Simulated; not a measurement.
Program: an electronic-structure code.

Input file:

```yaml
crystal:
  periodic: [false, false, false]
  atoms:
    - { symbol: Ge, position_ang: [0.152265, 0.262049, 0.095446] }
    - { symbol: H, position_ang: [0.518082, 0.890188, 1.434955] }
    - { symbol: Cl, position_ang: [1.899711, -0.212323, -1.06753] }
    - { symbol: Cl, position_ang: [-1.122291, 1.548208, -1.067455] }
    - { symbol: Cl, position_ang: [-0.931573, -1.598436, 0.415718] }
    - { symbol: O, position_ang: [-0.32001, -0.505857, 3.462299] }
    - { symbol: H, position_ang: [-0.708284, -1.184927, 2.865768] }
magnetization:
  spin_polarized: true
  initial_magnetization: 1
basis:
  gaussian: { orbitals: def2-SVP }
hamiltonian:
  xc: b3lyp
  dispersion: d4
neb:
  order_check: false
  images: 7
  f_tol: 0.03
  max_iterations: 8
  final_atoms:
    - { symbol: Ge, position_ang: [0.58953336, -0.20615282, 0.14800855] }
    - { symbol: H, position_ang: [-0.67140662, 0.84459621, 2.44865745] }
    - { symbol: Cl, position_ang: [1.8043897, -0.43280938, -1.69448467] }
    - { symbol: Cl, position_ang: [-0.71566896, 1.55146383, -0.18756418] }
    - { symbol: Cl, position_ang: [-0.76041896, -1.96036812, 0.21611241] }
    - { symbol: O, position_ang: [-0.08118764, 0.08346966, 2.5755169] }
    - { symbol: H, position_ang: [-0.67734087, -0.68129738, 2.63295454] }
  initial_path:
    images:
      - { positions_ang: [[0.152265, 0.262049, 0.095446], [0.518082, 0.890188, 1.434955], [1.899711, -0.212323, -1.06753], [-1.122291, 1.548208, -1.067455], [-0.931573, -1.598436, 0.415718], [-0.32001, -0.505857, 3.462299], [-0.708284, -1.184927, 2.865768]] }
      - { positions_ang: [[0.10878082, 0.18696993, 0.07016448], [0.39420964, 0.67764042, 1.52423444], [1.93803684, -0.17702886, -0.99953642], [-1.11332794, 1.59609121, -0.99986448], [-0.96963783, -1.66878514, 0.15189366], [-0.22630573, -0.35515345, 3.37183358], [-0.6438558, -1.06083212, 3.02047574]] }
      - { positions_ang: [[0.06529665, 0.11189086, 0.04488296], [0.27033727, 0.46509285, 1.61351388], [1.97636268, -0.14173473, -0.93154285], [-1.10436488, 1.64397443, -0.93227396], [-1.00770266, -1.73913428, -0.11193067], [-0.13260146, -0.20444989, 3.28136816], [-0.5794276, -0.93673724, 3.17518348]] }
      - { positions_ang: [[0.02181247, 0.03681179, 0.01960144], [0.14646491, 0.25254527, 1.70279332], [2.01468851, -0.10644059, -0.86354927], [-1.09540182, 1.69185764, -0.86468344], [-1.04576749, -1.80948342, -0.37575501], [-0.03889719, -0.05374634, 3.19090274], [-0.5149994, -0.81264235, 3.32989123]] }
      - { positions_ang: [[-0.0216717, -0.03826728, -0.00568009], [0.02259254, 0.0399977, 1.79207275], [2.05301435, -0.07114646, -0.7955557], [-1.08643876, 1.73974085, -0.79709292], [-1.08383232, -1.87983256, -0.63957934], [0.05480708, 0.09695721, 3.10043732], [-0.4505712, -0.68854747, 3.48459897]] }
      - { positions_ang: [[0.13112956, -0.08023867, 0.03274207], [-0.15090725, 0.24114733, 1.95621893], [1.99085819, -0.16156219, -1.02028794], [-0.99374631, 1.6926716, -0.64471073], [-1.00297898, -1.89996645, -0.4256564], [0.0208084, 0.09358533, 2.96920721], [-0.50726361, -0.68673495, 3.27168786]] }
      - { positions_ang: [[0.28393083, -0.12221005, 0.07116423], [-0.32440704, 0.44229695, 2.1203651], [1.92870202, -0.25197792, -1.24502018], [-0.90105386, 1.64560234, -0.49232855], [-0.92212564, -1.92010034, -0.21173347], [-0.01319028, 0.09021344, 2.83797711], [-0.56395603, -0.68492243, 3.05877676]] }
      - { positions_ang: [[0.4367321, -0.16418144, 0.10958639], [-0.49790683, 0.64344658, 2.28451128], [1.86654586, -0.34239365, -1.46975243], [-0.80836141, 1.59853309, -0.33994636], [-0.8412723, -1.94023423, 0.00218947], [-0.04718896, 0.08684155, 2.706747], [-0.62064845, -0.6831099, 2.84586565]] }
      - { positions_ang: [[0.58953336, -0.20615282, 0.14800855], [-0.67140662, 0.84459621, 2.44865745], [1.8043897, -0.43280938, -1.69448467], [-0.71566896, 1.55146383, -0.18756418], [-0.76041896, -1.96036812, 0.21611241], [-0.08118764, 0.08346966, 2.5755169], [-0.67734087, -0.68129738, 2.63295454]] }
  n_images: 5
```

Command:

```bash
$ dft run input.yaml --threads 4 --pin off --max-ram 5120MiB --backend cpu --events-out ev --progress --plain --runs-dir out
```

Q: Does this input run?

A: The program refused the input.

```
Error: YAML parse error: error: line 43 column 3: unknown field `n_images`, expected one of images, spring, climbing, order_check, relax_end_points, f_tol, exx_force_gate, max_iterations, max_displacement, density_extrapolation, optimiser, initial_path, freeze_fraction, magnetization_jump, magnetization_bend, levels_near_fermi, parallel_images, constraints, final_atoms
  --> <input>:43:3
   |
41 |       - { positions_ang: [[0.4367321, -0.16418144, 0.10958639], [-0…
42 |       - { positions_ang: [[0.58953336, -0.20615282, 0.14800855], [-…
43 |   n_images: 5
   |   ^ unknown field `n_images`, expected one of images, spring, climbing, order_check, relax_end_points, f_tol, exx_force_gate, max_iterations, max_displacement, density_extrapolation, optimiser, initial_path, freeze_fraction, magnetization_jump, magnetization_bend, levels_near_fermi, parallel_images, constraints, final_atoms
```

The B3LYP-D4/def2-SVP path search behind this (7 atoms in its input) lasted 0.02 s of wall time on 4 threads of Arm Neoverse V2. The host was shared, and the program was a development build.
